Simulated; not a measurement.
Values are calculated unless marked as measured or tabulated.
Exchange energies: the exact (Fock) value of the Kohn-Sham orbitals and density-functional approximations, as 100 (|E| - |E exact|)/|E exact|, negative where the magnitude is too small. Species: Ir47+ [Ar] 3d10 4s2; Xe [Xe]; Mc [Rn] 5f14 6d10 7s2 7p3; B2+ [He] 2s1. Code: a radial shooting solver on a logarithmic mesh with Libxc functionals. Model: non-relativistic Kohn-Sham, PBE, spin-polarised, spherical densities, point nucleus. Every spin shell is full or empty, so the densities are truly spherical. Functionals are evaluated on that one density, not self-consistently.

exact (hartree): Ir47+ -234.627; Xe -179.029; Mc -620.459; B2+ -3.21950
LDA: Ir47+ -5.15; Xe -4.73; Mc -3.26; B2+ -13.35
B88: Ir47+ -0.04; Xe 0.00; Mc +0.01; B2+ -0.27
PBE: Ir47+ -0.51; Xe -0.44; Mc -0.36; B2+ -1.25
PBEsol: Ir47+ -2.41; Xe -2.23; Mc -1.59; B2+ -5.58
RPBE: Ir47+ -0.26; Xe -0.27; Mc -0.28; B2+ +0.38
PW86: Ir47+ -0.27; Xe -0.24; Mc -0.54; B2+ +0.49
OPTX: Ir47+ +1.23; Xe +1.28; Mc +2.26; B2+ -0.10
WC: Ir47+ -1.01; Xe -0.85; Mc -0.57; B2+ -3.29
AM05: Ir47+ -4.71; Xe -4.42; Mc -3.12; B2+ -10.40
SOGGA: Ir47+ -2.42; Xe -2.24; Mc -1.59; B2+ -5.75
EV93: Ir47+ -0.13; Xe -0.38; Mc -0.63; B2+ +4.49
revTPSS: Ir47+ -1.04; Xe -0.95; Mc -0.90; B2+ +0.26
r2SCAN: Ir47+ -0.22; Xe -0.13; Mc -0.29; B2+ -0.10
TASK: Ir47+ -2.24; Xe -2.21; Mc -1.61; B2+ -1.38
MVS: Ir47+ -0.11; Xe +0.05; Mc -0.01; B2+ -0.17

Run times: 4 timed runs behind this needed 0.08 to 0.4 s of wall time each, on one thread (processor not recorded).
